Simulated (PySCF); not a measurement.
# Calculated NMR parameters of FC(F)(F)c1nnco1

```yaml
Formula: C3HF3N2O
SMILES: FC(F)(F)c1nnco1
Point_group_of_the_computed_structure: Cs
Degrees_of_unsaturation: 3
Carbon_signals: 3
Proton_signals: 1
```

Atoms are numbered as in `[F:1][C:2]([F:3])([F:4])[c:5]1[n:6][n:7][cH:8][o:9]1`. Each H is labelled by its parent atom.

- GFN2-xTB structure
- σ from GIAO-PBE0/pcSseg-1
- run in PySCF 2.14
- gas phase, rapidly exchanging positions averaged, single conformer, non-relativistic Hamiltonian

Chemical shifts δ = σref − σ; TMS for $^{1}$H (σref 31.72) and $^{13}$C (σref 186.93); $^{19}$F (σref 170.95) against CFCl3; $^{15}$N (σref 267.73) vs NH3; H2O for $^{17}$O (σref 336.08), all at this level.

```tsv
carbon	δC, type	δH (multiplicity)	HMBC from (2–3 bonds)	span of the C tensor (ppm)
C2	126.8, C	–	–	30
C5	163.1, C	–	H(C8)	157
C8	160.4, CH	8.49 (s)	–	159
```

Other nuclei:
```csv
atoms,nucleus,environment,δ (ppm),σ (ppm)
F1/F3/F4,$^{19}$F,fluorine of a CF3 group,-78.4,249.3
N6,$^{15}$N,pyridine-type nitrogen of an azole,364.9,-97.2
N7,$^{15}$N,pyridine-type nitrogen of an azole,355.5,-87.7
O9,$^{17}$O,aromatic ring oxygen,330.4,5.7
```

- Carbon types of the structure: 2 × C, 1 × CH, which accounts for all hydrogens.
- δC 163.1: substituted aromatic carbon next to the ring oxygen.
- δC 160.4: aromatic CH between two ring heteroatoms.
- δC 126.8: CF3 carbon; 3 electronegative neighbours deshield it.
- δH 8.49: hydrogen on an aromatic CH between two ring heteroatoms; the ring current deshields protons in the ring plane.

Splittings by $^{19}$F in the carbon and heteronuclear signals aren't shown, as no couplings were computed. Shifts are as computed. Against solution values, carbons near 30 ppm lie about +3 ppm off and those near 130 ppm about +5 ppm. Of 1211 compounds with measured shifts, 218 miss one by over three times the rms of a fit or turn the order of signals round; such compounds aren't used in these exercises. Unscaled 19F shifts against computed CFCl3 carry errors that often reach 10 to 50 ppm. Unscaled 17O shifts of doubly bonded oxygen tend to come out too high, by tens of ppm or more. Experimental scales use liquid or dissolved standards, which lie at an offset from isolated NH3 (liquid NH3: subtract about 20 ppm) and H2O (liquid H2O: subtract about 36 ppm). Unscaled 15N shifts of sp2 nitrogen come out 20 to 40 ppm too high even then.

Run time: the PBE0/pcSseg-1 NMR shielding run behind this (10 atoms in its input) took 49 s on one thread (processor not recorded).
